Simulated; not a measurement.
All-electron atom: No in [Rn] 5f14 7s2. Method: scalar-relativistic Kohn-Sham, BLYP, spin-unpolarised, spherical densities, finite nucleus; Fermi nuclear charge, rms radius 5.9 fm (estimated from 0.836 A^(1/3) + 0.57 fm); computed with a radial shooting solver on a logarithmic mesh with Libxc functionals.

Normalised radial functions P(r) = r R(r), r in bohr:

r	6p	5f
0.0006781	0.0018	0.0000
0.001105	0.0038	0.0000
0.001785	0.0080	0.0000
0.002885	0.0167	0.0000
0.0047	0.0341	0.0000
0.007595	0.0656	0.0001
0.01227	0.1148	0.0006
0.02	0.1671	0.0030
0.03232	0.1574	0.0145
0.05222	-0.0048	0.0602
0.08508	-0.2281	0.2005
0.1375	-0.0610	0.4509
0.2222	0.3300	0.5395
0.362	-0.1397	-0.0289
0.585	-0.4060	-0.8762
0.9453	0.5702	-0.9964
1.54	0.8961	-0.5544
2.489	0.3872	-0.2017
4.022	0.0596	-0.0509
6.552	0.0021	-0.0073
10.59	0.0000	-0.0004

6p: eigenvalue -25.442 eV, 4 radial nodes at r = 0.0517, 0.147, 0.332, 0.735 bohr, <r> = 1.57 bohr, 90 % of the charge inside 2.29 bohr. 5f: eigenvalue -5.574 eV, 1 radial node at r = 0.356 bohr, <r> = 1.06 bohr, 90 % of the charge inside 1.72 bohr.

Time and hardware: the run behind this took 0.22 s of wall time on one thread (processor not recorded).
